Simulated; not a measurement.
`OC[SiH](Cl)[SeH]` → `OC[SeH]` + `[SiH]Cl`  (silylene formation by 1,1-elimination)

Isolated molecules relaxed with PBE0-D4/def2-TZVP; ΔE leaves out vibrations. CCSD(T)/CBS is the MP2 limit (def2-TZVPP, def2-QZVPP) plus CCSD(T) − MP2 in def2-TZVPP, frozen cores. This one scheme is used for every species. Functionals use def2-TZVPP. HSE06 is defined as in plane-wave codes. For Se outer-core shells are correlated without core-valence functions, which leaves a few kJ/mol of doubt a bond. Scalar relativity is left out up to krypton. Each species was taken in one conformer, which may not be the lowest.

`OC[SiH](Cl)[SeH]`:

Cartesian coordinates in Å:
```
O 1.190 -1.328 -1.092
C 0.914 -0.405 -0.054
Si -0.885 0.157 -0.016
Cl -1.356 0.990 -1.831
Se -1.275 1.560 1.724
H 0.684 -2.129 -0.940
H 1.183 -0.797 0.938
H 1.553 0.465 -0.229
H -1.796 -0.995 0.202
H -0.211 2.481 1.298
```

`OC[SeH]`:

Cartesian coordinates in Å:
```
O 0.180 -1.196 -0.747
C 0.187 0.168 -0.484
Se 0.632 0.658 1.373
H -0.447 -1.624 -0.158
H -0.762 0.660 -0.715
H 0.974 0.610 -1.093
H -0.764 0.724 1.824
```

`[SiH]Cl`:

```xyz
3

Si    0.592   -0.119    0.563
Cl    0.017    1.170   -0.961
H    -0.609   -1.051    0.398
```

```json
{"level": "BLYP-D4", "ΔE (kJ/mol)": "256.6", "difference from CCSD(T)/CBS": "-28.7"}
{"level": "r2SCANh-D4", "ΔE (kJ/mol)": "302.2", "difference from CCSD(T)/CBS": "16.9"}
{"level": "r2SCAN0-D4", "ΔE (kJ/mol)": "305.8", "difference from CCSD(T)/CBS": "20.5"}
{"level": "HSE06", "ΔE (kJ/mol)": "283.2", "difference from CCSD(T)/CBS": "-2.1"}
{"level": "CAM-B3LYP", "ΔE (kJ/mol)": "270.4", "difference from CCSD(T)/CBS": "-14.9"}
{"level": "LC-ωPBE", "ΔE (kJ/mol)": "301.1", "difference from CCSD(T)/CBS": "15.8"}
{"level": "HF/def2-TZVPP", "ΔE (kJ/mol)": "264.3", "difference from CCSD(T)/CBS": "-21.0"}
{"level": "CCSD/def2-TZVPP", "ΔE (kJ/mol)": "272.1", "difference from CCSD(T)/CBS": "-13.2"}
{"level": "CCSD(T)/def2-TZVPP", "ΔE (kJ/mol)": "274.5", "difference from CCSD(T)/CBS": "-10.8"}
{"level": "SCS-MP2/def2-QZVPP", "ΔE (kJ/mol)": "287.9", "difference from CCSD(T)/CBS": "2.6"}
{"level": "CCSD(T)/CBS", "ΔE (kJ/mol)": "285.3", "difference from CCSD(T)/CBS": "0"}
```

Largest T1 diagnostic among the species: 0.013.

The D4 term adds +19.2 kJ/mol with B3LYP and +10.7 kJ/mol with PBE0; it sums over pairs of atoms, weighted by their polarisabilities, and B3LYP, whose exchange is more repulsive, gets the larger term. Leaving LDA and LC-ωPBE aside and taking each functional with its dispersion term where it has one, the values spread over 49.1 kJ/mol, from BLYP-D4 to r2SCAN0-D4. LDA lies +35.0 kJ/mol from PBE without D4. From BLYP to BHLYP (50 % exact exchange), in def2-TZVPP and without D4, ΔE moves by +39.7 kJ/mol.

CCSD(T)/CBS has its own doubt, a few kJ/mol and more with outer-core shells, so smaller differences from it don't rank the levels.

B3LYP here is the variant with VWN-RPA as its local correlation; programs differ in this.

Wall times of runs on species here (3 to 10 atoms): BLYP-D4/def2-TZVPP single point (3 runs), 1.2 to 2.7 s each on 2 to 4 threads; LC-wPBE/def2-TZVPP single point (3 runs), 1.9 to 3.7 s each on 2 to 4 threads; r2SCAN0-D4/def2-TZVPP single point (3 runs), 2.3 to 8 s each on 2 to 4 threads; CCSD(T)/def2-QZVPP single point, 16 s on 2 threads; PBE0-D4/def2-TZVP relaxation (3 runs), 5.5 to 54 s each on 2 to 4 threads; PBE0-D4/def2-TZVP vibrational analysis (3 runs), 11 s to 3.7 min each on 2 to 4 threads. They ran on Arm Neoverse V1 or Arm Neoverse V2 (where recorded). Some hosts were shared with other jobs. The program was a development build.
